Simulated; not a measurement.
Kinetic energies: the exact non-interacting value of the Kohn-Sham orbitals and orbital-free approximations, as 100 (|E| - |E exact|)/|E exact|, negative where the magnitude is too small. Species: Be3+ 1s1; C2+ [He] 2s2; Se+ [Ar] 3d10 4s2 4p3; Mc [Rn] 5f14 6d10 7s2 7p3. Calculated with a radial shooting solver on a logarithmic mesh with Libxc functionals: non-relativistic Kohn-Sham, LDA (Slater exchange, Perdew-Wang correlation), spin-polarised, spherical densities, point nucleus. Every spin shell is full or empty, so the densities are truly spherical. Functionals are evaluated on that one density, not self-consistently.

exact (hartree): Be3+ 7.83616; C2+ 35.9502; Se+ 2395.63; Mc 43567.1
Thomas-Fermi: Be3+ -8.40; C2+ -10.52; Se+ -6.02; Mc -4.10
von Weizsacker: Be3+ 0.00; C2+ -9.43; Se+ -52.78; Mc -68.70
TF + vW/5: Be3+ +11.60; C2+ +7.60; Se+ +3.43; Mc +2.16
revAPBEK: Be3+ +2.94; C2+ +0.38; Se+ +0.29; Mc +0.16
Perdew 92: Be3+ +2.73; C2+ -0.43; Se+ -0.76; Mc -0.62
Thakkar: Be3+ +2.41; C2+ -0.23; Se+ -0.51; Mc -0.88
LKT: Be3+ +62.53; C2+ +51.69; Se+ +22.22; Mc +13.88
Ernzerhof: Be3+ +6.62; C2+ +1.53; Se+ -0.42; Mc -0.45

Run times: 4 timed runs behind this took 0.09 to 0.53 s of wall time each, on one thread (processor not recorded).
